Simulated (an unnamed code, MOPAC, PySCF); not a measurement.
Isomers of C3H2O. All species are isolated molecules in the gas phase. Strings in code marks are SMILES.

Quantity: electronic energy of isomers of C3H2O relative to `C=C=C=O`, in kJ/mol. Semi-empirical values (MOPAC) are differences of heats of formation.

Level 1: r2SCAN0/cc-pVTZ // B3LYP-D3(BJ)/def2-TZVP (unnamed code)
Level 2: frozen-core MP2/6-31G* // B3LYP-D3(BJ)/def2-TZVP (PySCF)
Level 3: AM1 // B3LYP-D3(BJ)/def2-TZVP (MOPAC)
Level 4: PM6 // B3LYP-D3(BJ)/def2-TZVP (MOPAC)

```json
[
 {"species": "`C#CC=O`", "level 1": "24.48", "level 2": "-1.85", "level 3": "-39.15", "level 4": "34.68"},
 {"species": "`O=c1cc1`", "level 1": "18.23", "level 2": "18.60", "level 3": "69.8", "level 4": "57.9"}
]
```
